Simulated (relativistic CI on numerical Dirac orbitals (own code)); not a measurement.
## Electric-dipole transitions in Pa LXXIII

These numbers are calculated, not measured: Dirac-Coulomb-Breit CI, orbitals from a KLI potential per configuration, model QED (radiative potential, 1s self-energy scaled to tabulated hydrogen-like ionisation energies), unscaled Slater integrals (own radial code, finite nucleus).

Configuration list (outside the closed core [Ne]): 3s2.3p6.3d, 3s2.3p5.3d2, 3s.3p6.3d2, 3s2.3p6.4s, 3s2.3p6.4p, 3s2.3p6.4d, 3s2.3p5.3d.4s, 3s2.3p6.4f, 3s2.3p5.3d.4p, 3p6.3d3, 3p5.3d4, 3p5.3d3.4s. Double excitations out of closed p, d and f shells are left out; levels of such configurations are missing from the list, as are those of other unlisted configurations, and high levels can miss mixing partners. These lack a partner that the ground configuration has and come out too high: 3s2.3p5.3d.4p.

| λ vac (nm) | Lower | Upper | A (s⁻¹) | E lower (Ry) | E upper (Ry) |
| --- | --- | --- | --- | --- | --- |
| 0.32649 | 3s2.3p6.3d 2D_5/2 [2] | 3s2.3p5.3d.4s 2D°_5/2 [145] | 6.41e+13 | 14.888 | 293.997 |
| 0.32724 | 3s2.3p6.3d 2D_3/2 [1] | 3s2.3p5.3d.4s 2D°_3/2 [97] | 7.80e+13 | 0.000 | 278.472 |
| 0.32740 | 3s2.3p6.3d 2D_3/2 [1] | 3s2.3p5.3d.4s 2F°_5/2 [96] | 4.88e+13 | 0.000 | 278.334 |
| 0.32832 | 3s2.3p6.3d 2D_5/2 [2] | 3s2.3p5.3d.4s 2F°_7/2 [134] | 6.86e+13 | 14.888 | 292.443 |
| 0.91807 | 3s2.3p6.3d 2D_3/2 [1] | 3s2.3p5.3d2 2D°_3/2 [34] | 3.07e+13 | 0.000 | 99.259 |
| 0.92054 | 3s2.3p6.3d 2D_5/2 [2] | 3s2.3p5.3d2 2P°_3/2 [42] | 2.03e+13 | 14.888 | 113.881 |
| 0.92633 | 3s2.3p6.3d 2D_5/2 [2] | 3s2.3p5.3d2 2F°_7/2 [41] | 1.80e+13 | 14.888 | 113.262 |
| 0.92957 | 3s2.3p6.3d 2D_5/2 [2] | 3s2.3p5.3d2 2D°_5/2 [40] | 1.98e+13 | 14.888 | 112.919 |
| 0.97484 | 3s2.3p5.3d2 2H°_11/2 [13] | 3s.3p6.3d2 2G_9/2 [54] | 1.81e+13 | 40.149 | 133.627 |
| 0.97850 | 3s2.3p5.3d2 2G°_7/2 [6] | 3s.3p6.3d2 4F_5/2 [44] | 1.98e+13 | 25.310 | 118.439 |
| 0.97881 | 3s2.3p5.3d2 4G°_11/2 [23] | 3s.3p6.3d2 4F_9/2 [59] | 1.79e+13 | 53.926 | 147.025 |
| 0.97993 | 3s2.3p5.3d2 4D°_3/2 [3] | 3s.3p6.3d2 4F_3/2 [43] | 1.11e+13 | 24.500 | 117.494 |
| 0.98059 | 3s2.3p5.3d2 4G°_9/2 [9] | 3s.3p6.3d2 4F_7/2 [51] | 1.77e+13 | 39.122 | 132.052 |
| 0.98081 | 3s2.3p5.3d2 4F°_7/2 [10] | 3s.3p6.3d2 4F_5/2 [52] | 1.17e+13 | 39.509 | 132.419 |
| 0.98234 | 3s2.3p5.3d2 2P°_3/2 [7] | 3s.3p6.3d2 4P_1/2 [45] | 2.74e+13 | 27.731 | 120.496 |
| 2.0408 | 3s2.3p6.3d 2D_5/2 [2] | 3s2.3p5.3d2 2P°_3/2 [31] | 2.72e+12 | 14.888 | 59.540 |
| 2.0491 | 3s2.3p6.3d 2D_5/2 [2] | 3s2.3p5.3d2 2D°_5/2 [30] | 3.42e+12 | 14.888 | 59.361 |
| 2.0548 | 3s2.3p6.3d 2D_3/2 [1] | 3s2.3p5.3d2 2F°_5/2 [21] | 2.97e+12 | 0.000 | 44.348 |
| 2.0814 | 3s2.3p6.3d 2D_3/2 [1] | 3s2.3p5.3d2 2D°_3/2 [20] | 2.50e+12 | 0.000 | 43.781 |
| 2.1405 | 3s2.3p6.3d 2D_5/2 [2] | 3s2.3p5.3d2 2F°_7/2 [28] | 9.72e+11 | 14.888 | 57.460 |

Terms are leading LS components. Brackets give the number of a level in order of energy, since labels repeat. The list gives strong lines, with weight on those to low levels, without lines whose two gauges differ by over a factor of 2.5, among the lowest 200 of 570 levels, so that lines to higher ones, which can be the strongest, are missing. Levels whose partners in the same complex of configurations lie outside the list can be far off, and so can their lines. Rates are taken at the computed energies, electric ones in the length gauge.

At this charge energies of transitions that change n are usually good to better than 1 %, and those within a shell (Δn = 0) to a few per cent.

LS names give the leading component of a level, which can be under half, so a name can repeat, a term be missing and a line seem to break the LS rules.

The run behind this took 0.36 s on one thread of Intel Xeon 6975P-C (Granite Rapids). The host was shared, so the time is rough.
